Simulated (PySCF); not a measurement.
C₂H₆GeS, SMILES S/C=[CH]\[GeH3] (PBE/def2-SVP optimised geometry):

```
10

S      1.759    -1.357     0.000
C      0.000    -1.357     0.000
C     -0.872    -0.320     0.000
Ge    -0.427     1.577     0.002
H      1.944    -0.004    -0.002
H     -0.369    -2.399     0.000
H     -1.944    -0.581     0.000
H     -1.740     2.399    -0.002
H      0.416     1.959    -1.249
H      0.409     1.958     1.257
```

Calculation: PBE/def2-TZVP in PySCF.

Q: What are the frontier orbital energies and the dipole moment?

A: HOMO-2 -7.83 eV, HOMO-1 -7.70 eV, HOMO -5.63 eV, LUMO -1.51 eV, LUMO+1 -0.92 eV; dipole moment 0.47 D.

On the same geometry PBE0/def2-TZVP run with PySCF gives HOMO-2 -9.12 eV, HOMO-1 -8.98 eV, HOMO -6.70 eV, LUMO -0.62 eV, LUMO+1 0.03 eV; dipole moment 0.55 D.

Meta-Löwdin charges at PBE/def2-TZVP: S1 0.02, C2 -0.19, C3 -0.35, Ge4 0.28, H5 0.10, H6 0.14, H7 0.13, H8 -0.04, H9 -0.05, H10 -0.05.
